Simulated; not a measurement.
Relaxations of different proposals for one formula. GeH5. Multiplicity 2 throughout.

Level of theory: frozen-core CCSD(T)/def2-TZVP, unrestricted as run.

```json
[
 {"": "A", "start": "square pyramidal", "first stationary point": "saddle of order 3 (C4v; distorted square pyramidal)", "final structure": "separated GeH4 + H (closest contact H···H 3.8 Å), [GeH4].[H]", "point group": "C3v", "ΔE (kcal/mol)": "0.0"},
 {"": "B", "start": "pentagonal planar", "first stationary point": "saddle of order 5 (D5h; pentagonal planar)", "final structure": "separated GeH4 + H (closest contact H···H 4.0 Å), [GeH4].[H]; against A: another conformation or arrangement", "point group": "C2v", "ΔE (kcal/mol)": "0.0"},
 {"": "C", "start": "trigonal bipyramidal", "first stationary point": "first-order saddle (D3h; trigonal bipyramidal)", "final structure": "separated GeH4 + H (closest contact H···H 3.8 Å), [GeH4].[H]", "point group": "C3v", "ΔE (kcal/mol)": "0.0"}
]
```

A symmetric start tends to keep its symmetry and may stop on a saddle point; such points were followed down their imaginary modes. ΔE is the electronic energy of the final structure above the lowest one found. Bonds are judged by distance (1.2 times the sum of covalent radii, 1.32 for bridging hydrogen, 1.5 where pieces are held stiffly; atoms across a flat four-ring of two O, N, S or halogen bridges, and doubly bridged s-block atoms, are not joined). An optimiser finds the nearest stationary point, so a lower structure may exist.
Which piece holds the spin is not read from the run. Distances between the pieces and their soft modes are only loosely converged.
